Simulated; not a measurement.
Values are calculated unless marked as measured or tabulated.
Initial-state core-level shifts of neutral livermorium when its valence configuration changes from [Rn] 5f14 6d10 7s2 7p4. Level of theory: scalar-relativistic Kohn-Sham, r2SCAN, spin-unpolarised, spherical densities, finite nucleus; meta-GGA in the generalised Kohn-Sham scheme; Fermi nuclear charge, rms radius 6.12 fm (estimated from 0.836 A^(1/3) + 0.57 fm) (a radial shooting solver on a logarithmic mesh with Libxc functionals). Shifts are changes of the shell-averaged eigenvalues in eV (positive: less bound); the change of the density at the nucleus, which sets a Mossbauer isomer shift, is in e/bohr^3, on a base of 5.914e+07.

valence	3d	4p	4d	4f	density at nucleus
5f13.5 6d10 7s2 7p4.5	-8.283	-7.964	-7.945	-8.026	+977
5f14 6d9.5 7s2 7p4.5	-2.509	-2.475	-2.474	-2.473	+295
5f14 6d9 7s2 7p5	-5.019	-4.948	-4.947	-4.945	+590
5f12.5 6d10 7s2 7p5.5	-25.129	-24.120	-24.060	-24.308	+2968
5f12.5 6d9.5 7s2 7p6	-27.711	-26.656	-26.595	-26.843	+3278
5f14 6d9.5 7s1.5 7p5	-3.658	-3.627	-3.626	-3.627	-1737
5f13 6d10 7s2 7p5	-16.660	-16.005	-15.966	-16.129	+1967
5f14 6d10 7s1 7p5	-2.314	-2.321	-2.320	-2.323	-3999
5f14 6d10 7s1.5 7p4.5	-1.169	-1.173	-1.173	-1.174	-1972

Cost: 10 timed runs behind this needed 0.22 to 0.23 s of wall time each (median 0.23 s), on one thread (processor not recorded).
